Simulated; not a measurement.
Cu(THT)(CN) (C₅H₈CuNS), relaxed as a singlet with RKS PBE-D4/def2-SVP, starting from the GFN2-xTB geometry. Force threshold 0.02 eV/Å.

Start:

Cartesian coordinates in Å:
```
Cu -1.114 1.670 -1.457
S 0.385 -0.054 -1.456
C -0.508 -1.361 -0.507
C 0.277 -1.556 0.781
C 0.785 -0.178 1.191
C 1.473 0.386 -0.039
H -0.539 -2.254 -1.128
H -1.523 -1.017 -0.315
H -0.358 -1.999 1.549
H 1.124 -2.221 0.605
H -0.054 0.460 1.478
H 1.480 -0.235 2.029
H 1.606 1.464 -0.010
H 2.433 -0.098 -0.220
C -2.353 3.067 -1.308
N -3.115 3.926 -1.191
```

Q: Estimate the energy that the relaxation releases and the steps that it takes.

A: 13.1 kJ/mol, in 8 steps; 16 s on 4 threads of Arm Neoverse V2 on a shared host. The force fell under the threshold at step 5, but the optimiser went on. No frequencies were taken in this run, so the end may be a saddle point.

Q: Does the start keep its bonding?

A: By distances, no bond broke or formed. The bond that changes most is Cu1–S2, from 2.28 to 2.22 Å (atoms count from 1).

Q: Predict the relaxed structure.

A: 
```xyz
16

Cu   -1.058    1.589   -1.367
S     0.421   -0.055   -1.529
C    -0.491   -1.388   -0.572
C     0.202   -1.489    0.794
C     0.747   -0.100    1.149
C     1.509    0.382   -0.083
H    -0.439   -2.322   -1.163
H    -1.548   -1.072   -0.493
H    -0.506   -1.869    1.558
H     1.042   -2.213    0.735
H    -0.088    0.601    1.366
H     1.407   -0.126    2.040
H     1.694    1.472   -0.111
H     2.470   -0.154   -0.220
C    -2.287    2.942   -1.137
N    -3.076    3.801   -0.967
```
Bond lengths: 3 × C–C 1.53 Å; 2 × C–S 1.86 to 1.88 Å; 1 × Cu–S 2.22 Å; 1 × C–Cu 1.84 Å; 1 × C–N 1.18 Å; 8 × C–H 1.11 Å.
